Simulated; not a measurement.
Species: the rhodium ion Rh4+. Configuration: [Kr] 4d5.

Calculated with a radial shooting solver on a logarithmic mesh with Libxc functionals: Dirac Kohn-Sham, XLYP, spin-unpolarised, spherical densities, point nucleus; open shells fill j = l - 1/2 first.

Energy parts (hartree):
part                        energy
total                  -4782.20125
kinetic                 4986.36089
electron-nucleus      -11496.25016
Hartree                 1865.81857
exchange-correlation    -138.13054

Orbitals (lengths in bohr, moments of r in powers of bohr; <r^-3> diverges for s and p1/2):
orbital  occ.  eigenvalue (hartree)   <1/r>     <r^2>  <r^-3>
1s1/2       2             -848.4337   47.06  0.001438       -
2s1/2       2             -124.6914   10.79   0.02368       -
2p1/2       2             -115.6042   10.77   0.01776       -
2p3/2       4             -110.2860   10.18   0.01911    3022
3s1/2       2             -23.90535   3.744    0.1746       -
3p1/2       2             -20.35043   3.648    0.1707       -
3p3/2       4             -19.43499   3.503    0.1802   528.2
3d3/2       4             -13.14106   3.332    0.1621   79.75
3d5/2       6             -12.96039   3.295    0.1650   75.47
4s1/2       2              -4.95148   1.429     1.055       -
4p1/2       2              -3.85123   1.317     1.218       -
4p3/2       4              -3.69923   1.275     1.283   87.92
4d3/2       4              -2.01010   1.011     1.998   8.900
4d5/2       1              -1.99037   1.001     2.031   8.384
5s1/2       0              -1.50954  0.5639     5.992       -
5p1/2       0              -1.23299  0.5013     7.496       -
5p3/2       0              -1.20805  0.4909     7.778   14.58
4f5/2       0              -0.69308  0.4249     9.646  0.1905
4f7/2       0              -0.69284  0.4244     9.658  0.1893

The highest occupied level is 4d5/2 at -54.161 eV. Summed over all electrons, <r^2> = 22.91 bohr^2, which gives a Langevin (diamagnetic) susceptibility term of -18.1 x 10^-6 cm^3/mol. The density falls to 0.001 e/bohr^3 at r = 2.99 bohr. For comparison, the ionisation energy in NIST's Atomic Spectra Database is 63 eV (theoretical). In exact Kohn-Sham theory the highest level is minus the ionisation energy, but local and semilocal functionals leave it too shallow, through self-interaction and a potential that decays too fast; potentials with the right tail come closer.

Run on one thread of a shared host, so times are rough (Arm Neoverse V2): 0.13 s of CPU time, 0.13 s wall, 14 iterations on 2476 mesh points.

Beside tabulated values, note that spin-unpolarised runs miss the spin-polarisation part of the exchange energy of open shells.
